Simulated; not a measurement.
The numbers below are computed, except where a source is named.
Yb V, 66 electrons, occupied as [Kr] 4d10 4f12 5s2 5p4 6p2 (not the ground configuration).

Level of theory: scalar-relativistic Kohn-Sham, exchange-only B88, spin-unpolarised, spherical densities, finite nucleus; Fermi nuclear charge, rms radius 5.3108 fm (a radial shooting solver on a logarithmic mesh with Libxc functionals).

Energy parts (Ry):
part                   energy
total             -28096.8150
kinetic            30620.7710
electron-nucleus  -68834.0305
Hartree            10691.0026
exchange            -574.5581

Orbitals (lengths in bohr, moments of r in powers of bohr; r(90%) holds 90 % of the orbital's charge):
orbital  occ.  eigenvalue (Ry)       <r^4>  r(90%)      <r>
1s          2        -4505.813   7.556e-07  0.0357  0.01966
2s          2        -767.7910   0.0001161   0.129  0.08334
2p          6        -677.4408  0.00008916   0.121  0.07414
3s          2        -177.1446    0.004344   0.318   0.2168
3p          6        -149.9010    0.004612   0.323   0.2162
3d         10        -116.6891    0.003596   0.305   0.1961
4s          2        -39.02170      0.1043   0.700   0.4871
4p          6        -30.05760      0.1380   0.752   0.5169
4d         10        -18.24501      0.2088   0.835   0.5564
4f         12         -5.21973      0.7945    1.14   0.6836
5s          2         -8.52123       3.064    1.63    1.141
5p          4         -6.23437       5.326    1.87    1.300
6p          2         -2.29049       123.3    4.10    2.913

The highest occupied level is 6p at -31.164 eV. The density falls to 0.001 e/bohr^3 at r = 4.32 bohr. The electron density at the nucleus is 1.086e+06 e/bohr^3 (large components only).

Time and hardware: the calculation behind this took 0.13 s (wall time) on one thread (processor not recorded).
